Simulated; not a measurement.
The cluster Si₄C₅. The state is a singlet with charge 0. Geometry PBE0-D4/def2-SVP.

```xyz
9

Si   -2.3530   -2.5633   -0.9366
Si    2.7073    2.3714    0.5026
Si    0.6509    1.5155    1.0673
Si   -2.2286   -0.6910    0.8623
C    -0.6212    0.2863    0.7131
C     1.9424    0.9656   -0.3780
C    -0.1209   -0.4644   -0.3874
C     1.1148    0.0464   -0.7275
C    -1.0917   -1.4666   -0.7158
```

HSE06 is defined as in plane-wave codes, on full-range PBE exchange. The restricted singlet is unstable towards broken spin symmetry in Hartree–Fock (as tested in another run); at HF/def2-TZVP, PBE-D4/def2-TZVP, r2SCAN-D4/def2-TZVP, PBE0-D4/def2-TZVP and others this wasn't settled. Another isomer (singlet) lies 0.33 eV lower at PBE0-D4/def2-TZVP; other spin states weren't run for this one.

**Question.** Estimate the orbital energies around the gap (eV) with HF/def2-TZVP, PBE-D4/def2-TZVP, r2SCAN-D4/def2-TZVP, PBE0-D4/def2-TZVP, HSE06-D4/def2-TZVP.

**Answer.** 
```tsv
orbital	HF/def2-TZVP	PBE-D4/def2-TZVP	r2SCAN-D4/def2-TZVP	PBE0-D4/def2-TZVP	HSE06-D4/def2-TZVP
HOMO−5	-11.22	-7.51	-7.81	-8.59	-8.21
HOMO−4	-11.07	-7.32	-7.61	-8.51	-8.10
HOMO−3	-9.51	-6.62	-6.81	-7.57	-7.19
HOMO−2	-8.39	-5.78	-5.98	-6.64	-6.26
HOMO−1	-8.38	-5.46	-5.63	-6.30	-5.92
HOMO	-7.33	-5.37	-5.54	-6.14	-5.78
LUMO	-0.03	-3.87	-3.82	-3.07	-3.44
LUMO+1	0.26	-3.61	-3.61	-2.96	-3.32
LUMO+2	0.88	-2.85	-2.78	-2.15	-2.51
LUMO+3	1.43	-2.58	-2.46	-1.77	-2.15
LUMO+4	2.21	-1.92	-1.75	-1.06	-1.44
LUMO+5	2.39	-1.56	-1.40	-0.73	-1.11
```

Run times: 5 timed runs behind this (inputs of 9 atoms) took 4.9 to 9 s of wall time each (median 7.5 s), on 4 threads of Intel Xeon Platinum 8488C. Of these: PBE-D4/def2-TZVP single point, 4.9 s; r2SCAN-D4/def2-TZVP single point, 7.5 s; PBE0-D4/def2-TZVP single point, 8.5 s. Launch command: `dft run in.yaml --threads 4 --pin off --events-out ev --progress --plain --max-ram 4787MiB`. This isn't a like-for-like benchmark. The hosts were shared, and the program was a development build.
